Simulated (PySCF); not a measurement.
Al(Cl)2(Me)(NH3) (CH6AlCl2N), SMILES N.[CH3][Al]([Cl])[Cl] (of its parts, which are bonded in the computed structure), neutral, multiplicity 1. Geometry: PBE-D3(BJ)/def2-SVP. The structure was generated by enumeration; whether it is a known compound was not checked.

All values below come from PBE-D3(BJ)/def2-SVP (PySCF).

Harmonic wavenumbers (cm⁻¹): 94, 107, 121, 127, 153, 160, 187, 394, 437, 489, 563, 594, 649, 700, 701, 1159, 1173, 1377, 1385, 1556, 1573, 2962, 3057, 3061, 3363, 3486, 3501. Rotational constants (GHz): 2.301, 1.568, 1.371; symmetry number 1.

Q: Work out the zero-point energy and the ideal-gas rigid-rotor harmonic-oscillator thermochemistry at 298.15 K and 1 atm.

A: ZPE = ½ Σ hcν = ½ × 33127 cm⁻¹ = 47.36 kcal/mol. H − E(el) = 53.67 kcal/mol. Entropy in cal/(mol K): translation 40.50, rotation 28.57, vibration 25.04, total 94.10. G − E(el) = 25.61 kcal/mol. Cp = 31.05 cal/(mol K). Modes under 150 cm⁻¹ make the vibrational entropy uncertain.
